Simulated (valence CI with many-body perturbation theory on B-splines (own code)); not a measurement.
Basis-set convergence for Lr XCVIII

Computed by relativistic CI+MBPT: four valence electrons over a frozen Dirac-Fock core [He], radial functions for each j: 9 s, 9 p, 8 d, 6 f, 3 g, 1 h, with the one-electron correlation potential Σ1 (screened to all orders), the two-electron term Σ2, the three-electron term Σ3, Breit, model QED; selected single and double excitations, second order for the rest, scaled by the run's own slope (own B-spline code, finite nucleus).

No measured spectrum was set against this ion. As an estimate, large intervals hold to a few tenths of a per cent, small ones and those within an open d or f shell to about a per cent.

The reference run has the lowest level (2s^2 2p1/2^2) J=0 and an ionisation energy of 41564.4 eV. Its largest variational space holds 20000 state functions.

Levels are named by their leading jj configuration (3d3/2^4 stands for four electrons in 3d with j = 3/2), which in mixed levels can hold well under half, so a name can repeat and another be missing. Letters in brackets count levels of one name in rising energy.

Changed runs:
A. basis 6 s, 6 p, 5 d, 3 f, 1 g
B. basis 5 s, 5 p, 4 d, 2 f

Excitation energies of the reference run in eV, and shifts in cm⁻¹:

```
                     Level  Reference      A       B
    (2s^2 2p1/2 2p3/2) J=1       7095   +968    +803
    (2s^2 2p1/2 2p3/2) J=2       7108  +1261   +1391
    (2s 2p1/2^2 2p3/2) J=2       7624   +719    -130
    (2s 2p1/2^2 2p3/2) J=1       7768   +714    +117
        (2s^2 2p3/2^2) J=2      14285  +1627   +1383
        (2s^2 2p3/2^2) J=0      14390  +1408   +1285
(2s 2p1/2 2p3/2^2) J=2 [a]      14690  +1163     +30
    (2s 2p1/2 2p3/2^2) J=3      14733  +1965   +1293
    (2s 2p1/2 2p3/2^2) J=0      14861   +861     -16
(2s 2p1/2 2p3/2^2) J=1 [a]      14896  +1620    +904
(2s 2p1/2 2p3/2^2) J=2 [b]      14896  +1745   +1316
(2s 2p1/2 2p3/2^2) J=1 [b]      14904  +1547    +836
    Ionisation energy (eV)    41564.4  +0.16  +0.085
```

Cost: 3 timed runs behind this took 5.1 to 19 s of wall time each, on one thread of Arm Neoverse V1. The hosts were shared with other jobs, which can slow a run.
